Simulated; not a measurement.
A CCSD(T) single point on C₂H₈FGaSn, SMILES `C[CH]([GaH2])[SnH2][F]`.

```yaml
crystal:
  periodic: [false, false, false]
  atoms:
    - {symbol: C, position_ang: [-1.287790, -0.766496, 0.486842]}
    - {symbol: C, position_ang: [0.083030, -0.084869, 0.512336]}
    - {symbol: Ga, position_ang: [1.627193, -1.266511, 0.201234]}
    - {symbol: Sn, position_ang: [0.100268, 1.589892, -0.823107]}
    - {symbol: F, position_ang: [-1.581551, 2.466773, -0.441398]}
    - {symbol: H, position_ang: [-1.472287, -1.264742, -0.468748]}
    - {symbol: H, position_ang: [-2.105834, -0.059410, 0.648259]}
    - {symbol: H, position_ang: [-1.361833, -1.535217, 1.261501]}
    - {symbol: H, position_ang: [0.264673, 0.406536, 1.477525]}
    - {symbol: H, position_ang: [1.387622, -2.755597, -0.235801]}
    - {symbol: H, position_ang: [3.081378, -0.690590, 0.363877]}
    - {symbol: H, position_ang: [-0.021206, 1.187154, -2.479866]}
    - {symbol: H, position_ang: [1.286356, 2.773077, -0.502635]}
basis:
  gaussian: {orbitals: def2-SVP}
correlation: {method: ccsd_t}
```

```sh
$ dft run in.yaml --threads 4 --pin off --events-out ev --progress --plain --max-ram 10444MiB
```

Log, shortened:

```
Functional definition: HF
1495 factors; integrals over basis functions are off by at most 1.5e-3 eV
mean field evaluation 1: about -63018.1811 eV, gradient 3.9e1 eV
mean field evaluation 2: about -63018.2809 eV, gradient 3.9e1 eV
mean field evaluation 4: about -63022.1052 eV, gradient 3.4e0 eV
mean field evaluation 8: about -63022.1592 eV, gradient 2.3e-1 eV
mean field evaluation 16: about -63021.9771 eV, gradient 3.4e0 eV
mean field -63022.15942053 eV, -2316.0216407506 hartree, gradient 8.8e-6 eV, S^2 0.000000; 0 other end points of the search recorded, 0 dependent functions left out
16 core orbitals not correlated: weight in the atoms' cores, before any rotation towards them, 1.000 or more for the frozen orbitals, at most 0.000 for the correlated occupied ones
reference -63022.15942053 eV, -2316.0216407506 hartree; 25, 25 occupied and 99, 99 virtual orbitals, 1495 factors
second order -22.07268037 eV of doubles, -0.00000000 eV of singles
cycle   1  -22.35707104 eV  change   -2.8e-1 eV  update   1.3e-1
cycle   2  -23.06968457 eV  change   -7.1e-1 eV  update   3.9e-2
cycle   3  -23.23307554 eV  change   -1.6e-1 eV  update   2.0e-2
cycle   4  -23.22654162 eV  change    6.5e-3 eV  update   4.4e-3
cycle   5  -23.22492453 eV  change    1.6e-3 eV  update   2.1e-3
cycle   6  -23.22484838 eV  change    7.6e-5 eV  update   6.0e-4
cycle   7  -23.22467208 eV  change    1.8e-4 eV  update   3.0e-4
cycle   8  -23.22458511 eV  change    8.7e-5 eV  update   1.2e-4
cycle   9  -23.22457104 eV  change    1.4e-5 eV  update   5.0e-5
perturbative correction -0.65600320 eV, -0.0241076728 hartree
Total energy: -63046.03999476 eV, -2316.8992356668 hartree
```

Hardware: 4 threads of an Intel Xeon Platinum 8375C on a shared host. Wall time 20 s, peak host memory 1.2 GiB.

The correlation energy is -23.881 eV, 2.7 % of it from (T); the T1 diagnostic reads 0.0113.
